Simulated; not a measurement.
By single points with B3LYP-D3(BJ)/def2-SVP it is the lowest of the spin states computed. This state lies 0.29 eV below the broken-symmetry singlet at the restricted geometry.

B3LYP has the VWN-RPA correlation part, as in Gaussian. 

neutral vacancy in C34H36, multiplicity 3 (charge 0, multiplicity 3)

Level of theory: the program with B3LYP-D3(BJ)/def2-SVP // PBE-D3(BJ)/def2-SVP.

```json
{
 "highest_occupied_spin_orbital": "-4.00 eV",
 "dipole_moment": "0.144 e·Å",
 "total_energy": "-1316.4909 Ha",
 "cost": "around 12 core-minutes (rough)"
}
```

Bonded distances (Å): C1–C5 1.515, C1–C7 1.501, C1–C10 1.501, C2–C6 1.517, C2–C8 1.545, C2–C11 1.517, C3–C9 1.517, C3–C13 1.545, C3–C14 1.517, C4–C12 1.501, C4–C15 1.501, C4–C16 1.515, C5–C17 1.545, C5–C19 1.545, C5–H35 1.125, C6–C17 1.548, C6–C20 1.529, C6–H36 1.118, C7–C18 1.534, C7–C21 1.556, C7–H37 1.126, C8–C18 1.532, C8–C22 1.532, C8–H38 1.120, C9–C19 1.548, C9–C20 1.529, C9–H39 1.118, C10–C23 1.534, C10–C24 1.556, C10–H40 1.126, C11–C25 1.529, C11–C26 1.548, C11–H41 1.118, C12–C21 1.556, C12–C22 1.534, C12–H42 1.126, C13–C23 1.532, C13–C27 1.532, C13–H43 1.120, C14–C25 1.529, C14–C28 1.548, C14–H44 1.118, C15–C24 1.556, C15–C27 1.534, C15–H45 1.126, C16–C26 1.545, C16–C28 1.545, C16–H46 1.125, C17–C29 1.528, C17–H47 1.112, C18–C29 1.529, C18–H48 1.112, C19–C30 1.528, C19–H49 1.112, C20–C31 1.544, C20–H50 1.111, C21–C32 1.528, C21–H51 1.112, C22–C33 1.529, C22–H52 1.112, C23–C30 1.529, C23–H53 1.112, C24–C32 1.528, C24–H54 1.112, C25–C31 1.544, C25–H55 1.111, C26–C33 1.528, C26–H56 1.112, C27–C34 1.529, C27–H57 1.112, C28–C34 1.528, C28–H58 1.112, C29–H59 1.111, C29–H60 1.112, C30–H61 1.111, C30–H62 1.112, C31–H63 1.111, C31–H64 1.111, C32–H65 1.112, C32–H66 1.112, C33–H67 1.112, C33–H68 1.111, C34–H69 1.112, C34–H70 1.111. Angles (°): C5–C1–C7 119.4, C5–C1–C10 119.4, C7–C1–C10 117.7, C6–C2–C8 109.2, C6–C2–C11 114.8, C8–C2–C11 109.2, C9–C3–C13 109.2, C9–C3–C14 114.8, C13–C3–C14 109.2, C12–C4–C15 117.7, C12–C4–C16 119.4, C15–C4–C16 119.4, C1–C5–C17 113.7, C1–C5–C19 113.7, C1–C5–H35 107.6, C17–C5–C19 108.7, C17–C5–H35 106.3, C19–C5–H35 106.3, C2–C6–C17 111.1, C2–C6–C20 107.8, C2–C6–H36 107.8, C17–C6–C20 113.2, C17–C6–H36 107.6, C20–C6–H36 109.1, C1–C7–C18 110.8, C1–C7–C21 113.8, C1–C7–H37 108.3, C18–C7–C21 110.6, C18–C7–H37 107.4, C21–C7–H37 105.6, C2–C8–C18 115.6, C2–C8–C22 115.6, C2–C8–H38 101.2, C18–C8–C22 111.0, C18–C8–H38 106.0, C22–C8–H38 106.0, C3–C9–C19 111.1, C3–C9–C20 107.8, C3–C9–H39 107.8, C19–C9–C20 113.2, C19–C9–H39 107.6, C20–C9–H39 109.1, C1–C10–C23 110.8, C1–C10–C24 113.8, C1–C10–H40 108.3, C23–C10–C24 110.6, C23–C10–H40 107.4, C24–C10–H40 105.6, C2–C11–C25 107.8, C2–C11–C26 111.1, C2–C11–H41 107.8, C25–C11–C26 113.2, C25–C11–H41 109.1, C26–C11–H41 107.6, C4–C12–C21 113.8, C4–C12–C22 110.8, C4–C12–H42 108.3, C21–C12–C22 110.6, C21–C12–H42 105.6, C22–C12–H42 107.4, C3–C13–C23 115.6, C3–C13–C27 115.6, C3–C13–H43 101.2, C23–C13–C27 111.0, C23–C13–H43 106.0, C27–C13–H43 106.0, C3–C14–C25 107.8, C3–C14–C28 111.1, C3–C14–H44 107.8, C25–C14–C28 113.2, C25–C14–H44 109.1, C28–C14–H44 107.6, C4–C15–C24 113.8, C4–C15–C27 110.8, C4–C15–H45 108.3, C24–C15–C27 110.6, C24–C15–H45 105.6, C27–C15–H45 107.4, C4–C16–C26 113.7, C4–C16–C28 113.7, C4–C16–H46 107.6, C26–C16–C28 108.7, C26–C16–H46 106.3, C28–C16–H46 106.3, C5–C17–C6 111.0, C5–C17–C29 109.5, C5–C17–H47 107.7, C6–C17–C29 110.9, C6–C17–H47 107.6, C29–C17–H47 109.9, C7–C18–C8 108.4, C7–C18–C29 112.1, C7–C18–H48 108.6, C8–C18–C29 110.3, C8–C18–H48 107.8, C29–C18–H48 109.6, C5–C19–C9 111.0, C5–C19–C30 109.5, C5–C19–H49 107.7, C9–C19–C30 110.9, C9–C19–H49 107.6, C30–C19–H49 109.9, C6–C20–C9 103.8, C6–C20–C31 110.4, C6–C20–H50 110.9, C9–C20–C31 110.4, C9–C20–H50 110.9, C31–C20–H50 110.2, C7–C21–C12 113.7, C7–C21–C32 110.1, C7–C21–H51 106.6, C12–C21–C32 110.1, C12–C21–H51 106.6, C32–C21–H51 109.6, C8–C22–C12 108.4, C8–C22–C33 110.3, C8–C22–H52 107.8, C12–C22–C33 112.1, C12–C22–H52 108.6, C33–C22–H52 109.6, C10–C23–C13 108.4, C10–C23–C30 112.1, C10–C23–H53 108.6, C13–C23–C30 110.3, C13–C23–H53 107.8, C30–C23–H53 109.6, C10–C24–C15 113.7, C10–C24–C32 110.1, C10–C24–H54 106.6, C15–C24–C32 110.1, C15–C24–H54 106.6, C32–C24–H54 109.6, C11–C25–C14 103.8, C11–C25–C31 110.4, C11–C25–H55 110.9, C14–C25–C31 110.4, C14–C25–H55 110.9, C31–C25–H55 110.2, C11–C26–C16 111.0, C11–C26–C33 110.9, C11–C26–H56 107.6, C16–C26–C33 109.5, C16–C26–H56 107.7, C33–C26–H56 109.9, C13–C27–C15 108.4, C13–C27–C34 110.3, C13–C27–H57 107.8, C15–C27–C34 112.1, C15–C27–H57 108.6, C34–C27–H57 109.6, C14–C28–C16 111.0, C14–C28–C34 110.9, C14–C28–H58 107.6, C16–C28–C34 109.5, C16–C28–H58 107.7, C34–C28–H58 109.9, C17–C29–C18 108.5, C17–C29–H59 110.5, C17–C29–H60 110.2, C18–C29–H59 110.0, C18–C29–H60 110.4, H59–C29–H60 107.1, C19–C30–C23 108.5, C19–C30–H61 110.5, C19–C30–H62 110.2, C23–C30–H61 110.0, C23–C30–H62 110.4, H61–C30–H62 107.1, C20–C31–C25 111.4, C20–C31–H63 109.6, C20–C31–H64 109.6, C25–C31–H63 109.6, C25–C31–H64 109.6, H63–C31–H64 106.8, C21–C32–C24 108.3, C21–C32–H65 110.3, C21–C32–H66 110.3, C24–C32–H65 110.3, C24–C32–H66 110.3, H65–C32–H66 107.1, C22–C33–C26 108.5, C22–C33–H67 110.4, C22–C33–H68 110.0, C26–C33–H67 110.2, C26–C33–H68 110.5, H67–C33–H68 107.1, C27–C34–C28 108.5, C27–C34–H69 110.4, C27–C34–H70 110.0, C28–C34–H69 110.2, C28–C34–H70 110.5, H69–C34–H70 107.1.
Charge 0, spin multiplicity 3.
